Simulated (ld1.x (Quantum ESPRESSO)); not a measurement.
What the settings do to the TM potential of astatine (At)

Base potential:

- Element: astatine
- Generator: ld1.x (Quantum ESPRESSO) 7.5
- Type: norm-conserving Troullier–Martins (Kleinman–Bylander form)
- Functional: LDA (PZ)
- Relativity: scalar-relativistic
- Frozen core: [Xe] 4f14
- Valence charge: 17
- Reference configuration: 5d10 6s2 6p2 (charge +3)
- Partial waves: 6s (bound): rc 1.35 bohr; 6p (bound): rc 2.05 bohr; 5d (bound): rc 1.45 bohr
- Local potential: all-electron potential smoothed inside 1.75 bohr (lloc = -1)
- Core correction: none

All-electron outer shells of the reference configuration (LDA (PZ), scalar-relativistic, ld1.x):

```tsv
shell	level (eV)	outermost node (bohr)	outermost maximum (bohr)
5p	-147.19	0.46	0.81
5d	-69.77	0.49	0.96
6s	-47.71	0.93	1.68
6p	-32.67	1.06	2.03
```

Cutoffs, loose and tight: the cutoffs (Ry, on a coarse ladder) from which the occupation-weighted sum of valence levels, in a spherical-Bessel basis at the reference potential, stays within 10 and 1 mRy of its value at 400 Ry. They do not see the model core or the augmentation charge, which bear on the density cutoff. Test errors are all-electron minus pseudo excitation energies from the reference, over the configurations 5d10 6s2 6p5; 5d10 6s2 6p4; 5d10 6s2 6p3; 5d9 6s2 6p6; 5d10 6s1 6p6; 5d10 6s2 6p5.3; 5d10 6s2 6p4.5 (two spin-polarised tests are not counted in the largest error). A dash means not determined; rows that change the core or the reference have their own tests.

A true bound ghost makes a file unfit for plane-wave use even where its test errors are small: the radial tests pick states by their node count and pass the ghost by. Where a test does run into it, the solver fails or the error is huge.

| change | outcome | cutoff, loose | cutoff, tight | bound ghosts | largest test error (meV) |
| --- | --- | --- | --- | --- | --- |
| base | generated | 110 Ry | 200 Ry | s | -427 |
| wave 6p (bound): rc 2.05 bohr becomes 6p (bound): rc 2.28 bohr | generated | 110 Ry | 200 Ry | s | -427 |
| core correction a·sin(br)/r model core inside 1.62 bohr | generated | 110 Ry | 200 Ry | s | -452 |
| local potential all-electron potential smoothed inside 2.32 bohr (lloc = -1) | generated | 110 Ry | 200 Ry | none | -340 |
| functional revPBE | generated | 110 Ry | 200 Ry | s | -470 |
| reference 5d10 6s1.75 6p5.25 | generated | 100 Ry | 200 Ry | s | +116 |
| wave 6s (bound): rc 1.35 bohr becomes 6s (bound): rc 1.30 bohr | generated | 140 Ry | 230 Ry | s | -450 |
| all radii scaled by about 1.14 (s 1.54, p 2.34, d 1.66 bohr); local potential all-electron potential smoothed inside 2.00 bohr (lloc = -1) | generated | 70 Ry | 120 Ry | s | -246 |
| local potential the s channel | generated | 110 Ry | 200 Ry | none | -339 |

Q: What comes out with this change to the base: wave 5d (bound): rc 1.45 bohr becomes 5d (bound): rc 2.24 bohr?

A: outcome: generated; cutoff, loose: 110 Ry; cutoff, tight: 200 Ry; bound ghosts: s; largest test error (meV): -307.

Q: What comes out with this change to the base: core [Xe] 4f14 5d10, valence charge 7; reference 6s1 6p6; waves now 6s (bound): rc 1.35 bohr; 6p (bound): rc 2.15 bohr; local potential all-electron potential smoothed inside 1.60 bohr (lloc = -1); core correction Bessel-smoothed model core inside 1.00 bohr?

A: outcome: generated; cutoff, loose: 45 Ry; cutoff, tight: 180 Ry; bound ghosts: s, d, p; largest test error (meV): 8 of 9 tests not solved or not reliable.

Cost: 11 timed runs behind this took 1.9 to 4 s of wall time each (median 2.3 s), on one thread (processor not recorded).
